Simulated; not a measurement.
Final energies of B2H2 (B=B) in kcal/mol relative to the state "triplet", each level at its own relaxed geometry (unnamed code in def2-TZVP; open shells unrestricted; singlets unrestricted at PBE, unrestricted at r2SCAN, unrestricted at B3LYP (VWN5), unrestricted at PBE0). A few starts can't show that the lowest structure is among them.

A dagger marks a broken-symmetry M_S = 0 solution, which mixes the singlet with higher spin states; where it is the zero, the whole column rests on it.

The multiplicity alone is fixed; the levels may sit in different spatial states of the open shells.

The structure taken as zero, at PBE0/def2-TZVP:

```xyz
4

B     -0.7066    -0.0021    -0.2655
B      0.7066     0.0020     0.2655
H     -1.8088    -0.0054    -0.6797
H      1.8088     0.0053     0.6797
```
Charge 0, spin multiplicity 3.

```tsv
state	ends at PBE0 as	PBE	r2SCAN	B3LYP (VWN5)	PBE0
singlet	bonds of the start (D∞h)	5.7†	2.9†	4.4†	5.9†
triplet	bonds of the start (D∞h)	0.0	0.0	0.0	0.0
```

singlet at PBE0: With <S²> = 1.01, this M_S = 0 solution mixes singlet and triplet and is not a pure singlet.
